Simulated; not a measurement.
Reactions of `O[Si](F)([SiH3])S`.

Program: an electronic-structure code. Geometries: PBE0-D4/def2-TZVP. ΔE: electronic, gas phase. CCSD(T)/CBS is the MP2 limit (def2-TZVPP, def2-QZVPP) plus CCSD(T) − MP2 in def2-TZVPP, frozen cores. This one scheme is used for every species. Elements past krypton have def2 core potentials. For Ga, Mg, Sc, Zr outer-core shells are correlated without core-valence functions, which leaves a few kJ/mol of doubt a bond. Scalar relativity is left out up to krypton. Each species was taken in one conformer, which may not be the lowest.

Task: Order these by ΔE at CCSD(T)/CBS, lowest first. (Estimate.)
A. `O[Si](F)([SiH3])S` + `[SiH3]C[SiH2]Cl` → `O[SiH]([SiH3])S` + `F[SiH](Cl)C[SiH3]`
B. `O[Si](F)([SiH3])S` + `[F][Zr]([Cl])([Cl])[Cl]` → `O[Si](F)([SiH3])Cl` + `[F][Zr]([SH])([Cl])[Cl]`
C. `O[Si](F)([SiH3])S` + `[CH3][Mg][OH]` → `C[Si](F)([SiH3])S` + `[OH][Mg][OH]`
D. `O[Si](F)([SiH3])S` + `[O]1[AlH][SiH2]1` → `[SiH3][SiH]1[O][AlH]1` + `O[SiH](F)S`
E. `O[Si](F)([SiH3])S` + `[OH][Sc]([OH])[OH]` → `[OH][Sc]([OH])[O][SiH3]` + `O[SiH](F)S`
F. `O[Si](F)([SiH3])S` + `[OH][Ga]([F])[F]` → `[F][Ga]([F])[O][SiH3]` + `O[SiH](F)S`
G. `O[Si](F)([SiH3])S` + `NN` → `NN[SiH3]` + `O[SiH](F)S`

Result: E (-122.1 kJ/mol), F (-102.0 kJ/mol), G (-44.8 kJ/mol), C (-24.9 kJ/mol), D (-11.2 kJ/mol), A (+7.3 kJ/mol), B (+23.3 kJ/mol).

Largest T1 diagnostic: 0.017, for `[F][Zr]([SH])([Cl])[Cl]`.

Wall-clock times of runs on species here (5 to 12 atoms): PBE0-D4/def2-TZVPP single point (19 runs), 0.6 to 5.5 s each; CCSD(T)/def2-QZVPP single point (2 runs), 85 s to 3.7 min each. They ran on 2 to 4 threads of various AMD EPYC, Arm Neoverse and Intel Xeon processors (where recorded). Some hosts were shared, and the program was a development build.
